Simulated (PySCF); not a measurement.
A PySCF script (with the pyscf-properties extension) for the NMR shieldings of `InChI=1S/C3H8OSe/c1-4-2-3-5/h5H,2-3H2,1H3`, on a GFN2-xTB geometry:

```python
import basis_set_exchange as bse
import numpy as np
from pyscf import gto, dft
from pyscf.prop import nmr

atoms = """
C    -1.411476    0.823605   -0.467764
O    -0.471786    0.826746    0.582654
C     0.051315   -0.435972    0.911697
C     1.012328   -0.986339   -0.136066
Se    2.416719    0.341077   -0.528627
H    -2.208311    0.096034   -0.277802
H    -0.947296    0.601144   -1.434205
H    -1.835172    1.825697   -0.500429
H    -0.760482   -1.162137    1.071283
H     0.581217   -0.283582    1.855687
H     1.513158   -1.880500    0.234683
H     0.500263   -1.228328   -1.068906
H     1.555137    1.463042   -0.259932
"""
names = dict.fromkeys(["C", "O", "Se", "H"], "pcSseg-1")
basis = {el: gto.basis.parse(bse.get_basis(n, elements=[el], fmt="nwchem")) for el, n in names.items()}
mol = gto.M(atom=atoms, basis=basis, charge=0, verbose=0)
mf = dft.RKS(mol, xc="PBE0")
mf.grids.level = 2
mf.grids.alignment = dft.numint.BLKSIZE   # the property module wants whole blocks of grid points
mf.conv_tol = 1e-9
mf.kernel()

calc = nmr.RKS(mf)   # GIAO
C = mf.mo_coeff
Co = C[:, mf.mo_occ > 0]
resp = mf.gen_response(singlet=True, hermi=2)
def vind(x):   # induced exchange potential for any number of trial vectors
    d = np.einsum("pi,xij,qj->xpq", C, 2 * x.reshape(-1, C.shape[1], Co.shape[1]), Co, optimize=True)
    return np.einsum("xpq,pi,qj->xij", resp(d - d.transpose(0, 2, 1)), C, Co, optimize=True).ravel()
mo1, _ = nmr.rhf.solve_mo1(calc, with_cphf=vind)
sigma = calc.kernel(mo1)
for i, s in enumerate(sigma):   # ppm
    print("%2d %-2s %9.2f" % (i, mol.atom_pure_symbol(i), np.trace(s) / 3))
```

Q: What does it print?

A: 
```
 0 C     129.94
 1 O     317.51
 2 C     113.56
 3 C     159.97
 4 Se   1965.63
 5 H      28.92
 6 H      28.20
 7 H      27.97
 8 H      28.14
 9 H      27.88
10 H      29.61
11 H      28.29
12 H      28.66
```

These numbers come from an equivalent density-fitted implementation of the same equations, which agrees with the script to about 0.01 ppm for H and up to a few tenths of a ppm for heavy atoms, so last digits may differ.

Relativistic effects, spin–orbit coupling among them, are left out; they matter for Se and for the light atoms bonded to it.

Size and cost of the density-fitted run: 149 basis functions, 12 s wall time on 1 thread of an Arm Neoverse V2, shared host; peak memory 0.68 GiB.
